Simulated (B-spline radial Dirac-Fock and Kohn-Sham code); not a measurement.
**Kohn-Sham estimates against Dirac-Fock for the levels of Pu⁷⁹⁺**

System: the Pu⁷⁹⁺ ion, [Ne] 3s2 3p3.

The density-functional columns are spherical, spin-unpolarised Dirac-Kohn-Sham results without Breit or QED terms: −ε is minus the orbital energy of the initial state and ΔSCF the difference of two total energies. The reference in the last column comes from Dirac-Fock energy differences between relaxed states, corrected for Breit and QED terms. All numbers are from a B-spline atomic structure program, in eV; a selection of levels is shown. For the 1s level of heavy atoms much of the gap between ΔSCF and the reference is the Breit and QED part, -787.2 eV here; for other levels the error of the functional can be larger.

| level | LDA −ε | LDA ΔSCF | Dirac-Fock |
| --- | --- | --- | --- |
| K | 129338.3 | 130205.8 | 129414.9 |
| L1 | 30173.6 | 30386.9 | 30385.7 |
| L3 | 25149.1 | 25364.4 | 25314.2 |
| M1 | 12100.8 | 12187.6 | 12166.9 |
| M2,3 | 11063.1 | 11149.6 | 11124.8 |

Values without a named source are computed, but for edge energies of neutral atoms, which are taken from tables.
